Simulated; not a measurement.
H5Si2, charge +1, singlet, at a GFN2-xTB geometry (a state made from the parent by changing its charge); B97M-V/6-31G* in the program.

Here is a job for the program.
Input:
```yaml
crystal:
  periodic: [false, false, false]
  atoms:
    - {symbol: Si, position_ang: [1.20131060, -0.11544258, 0.00821553]}
    - {symbol: Si, position_ang: [-1.17143980, 0.11139830, -0.00823575]}
    - {symbol: H, position_ang: [2.21447834, 0.94473176, -0.05517017]}
    - {symbol: H, position_ang: [2.01320866, -1.33658143, 0.08765646]}
    - {symbol: H, position_ang: [-1.60817165, -0.39057176, 1.29783163]}
    - {symbol: H, position_ang: [-1.41311484, 1.54689571, -0.19378353]}
    - {symbol: H, position_ang: [-1.62459183, -0.70785428, -1.13625118]}
basis:
  gaussian:
    orbitals: 6-31G*
hamiltonian:
  xc: {name: B97M-V}
total_charge: 1
accuracy: high
```

The log (banner, timings and long lists left out):

```
Functional definition: B97M-V
1024 factors; integrals over basis functions are off by at most 3.7e-9 eV
mean field evaluation 1: about -15821.3109 eV, gradient 1.4e1 eV
mean field evaluation 2: about -15821.5985 eV, gradient 1.2e1 eV
mean field evaluation 4: about -15822.2602 eV, gradient 3.7e-1 eV
mean field evaluation 8: about -15822.2490 eV, gradient 2.1e-2 eV
mean field evaluation 16: about -15822.2490 eV, gradient 8.7e-7 eV
mean field -15822.24895319 eV, -581.4569243241 hartree, gradient 3.1e-8 eV, S^2 0.000000; 0 other end points of the search recorded, 0 dependent functions left out
reference -15822.24895899 eV, -581.4569245374 hartree; 16, 16 occupied and 32, 32 virtual orbitals, 1024 factors
Total energy: -15822.24895899 eV, -581.4569245374 hartree
```
